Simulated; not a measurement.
`C[O][InH][O]C` and `C[O][InH][Cl]` differ in one atom or group.

PBE0-D4/def2-TZVP geometries, multiplicity 1. Each molecule was computed in one conformer, which needn't be the lowest.

Elements past krypton have def2 core potentials.

| property | `C[O][InH][O]C` |
| --- | --- |
| HOMO–LUMO gap (PBE0/def2-TZVPP) / eV | 6.18 |
| HOMO energy (PBE/def2-TZVPP) / eV | -5.80 |
| HOMO–LUMO gap (ωB97M-V/def2-TZVPP) / eV | 9.91 |
| LUMO energy (PBE/def2-TZVPP) / eV | -1.87 |
| HOMO–LUMO gap (PBE/def2-TZVPP) / eV | 3.94 |
| LUMO energy (ωB97M-V/def2-TZVPP) / eV | 0.23 |

Task: Give the same properties after the change, and the shifts. (Best estimate.)

Result: the program gave:
| property | `C[O][InH][Cl]` | shift |
| --- | --- | --- |
| HOMO–LUMO gap (PBE0/def2-TZVPP) / eV | 6.27 | 0.09 |
| HOMO energy (PBE/def2-TZVPP) / eV | -6.32 | -0.52 |
| HOMO–LUMO gap (ωB97M-V/def2-TZVPP) / eV | 10.12 | 0.21 |
| LUMO energy (PBE/def2-TZVPP) / eV | -2.24 | -0.37 |
| HOMO–LUMO gap (PBE/def2-TZVPP) / eV | 4.08 | 0.14 |
| LUMO energy (ωB97M-V/def2-TZVPP) / eV | -0.04 | -0.27 |

With PBE0 the HOMO falls by 0.48 eV and the LUMO falls by 0.39 eV, so the gap widens by about 0.09 eV. PBE moves the HOMO by -0.52 eV and ωB97M-V by -0.48 eV. The zero-point energy changes by -104.1 kJ/mol with -12 modes.

Positive LUMOs are unbound, so they and the gaps depend on the basis.

Wall times of runs on species here (8 to 12 atoms): PBE0-D4/def2-TZVPP single point (2 runs), 3.5 to 4 s each; B97M-V/def2-TZVPP single point (2 runs), 11 to 14 s each; PBE0-D4/def2-TZVP relaxation (2 runs), 37 s to 2.6 min each; PBE0-D4/def2-TZVP vibrational analysis (2 runs), 2.7 to 3.9 min each. They ran on 4 threads of Arm Neoverse V1 (where recorded). Some hosts were shared, and the program was a development build.
